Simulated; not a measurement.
Values are calculated unless marked as measured or tabulated.
Task: Species: the uranium ion U43+. Configuration: [Kr] 4d10 4f3. Level of theory: Dirac Kohn-Sham, PBE, spin-unpolarised, spherical densities, point nucleus; open shells fill j = l - 1/2 first (a radial shooting solver on a logarithmic mesh with Libxc functionals).

Spin-orbit splittings of the eigenvalues, e(l+1/2) - e(l-1/2), with zeta = 2 splitting/(2l+1) and mean radii in bohr:

| shell | occ. | splitting (eV) | zeta (eV) | <r> j=l-1/2 | <r> j=l+1/2 |
|---|---|---|---|---|---|
| 2p | 6 | 3830 | 2554 | 0.04576 | 0.05599 |
| 3p | 6 | ? | ? | 0.1375 | 0.1555 |
| 3d | 10 | 181.4 | 72.55 | 0.1341 | 0.1393 |
| 4p | 6 | 267.9 | 178.6 | 0.3010 | 0.3303 |
| 4d | 10 | 52.93 | 21.17 | 0.3199 | 0.3280 |
| 4f | 3 | 15.71 | 4.489 | 0.3009 | 0.3044 |

Estimate the 3p splitting.

Result: 893.2 eV (zeta = 595.5 eV).

Run time: the run behind this took 0.13 s of wall time on one thread (processor not recorded).
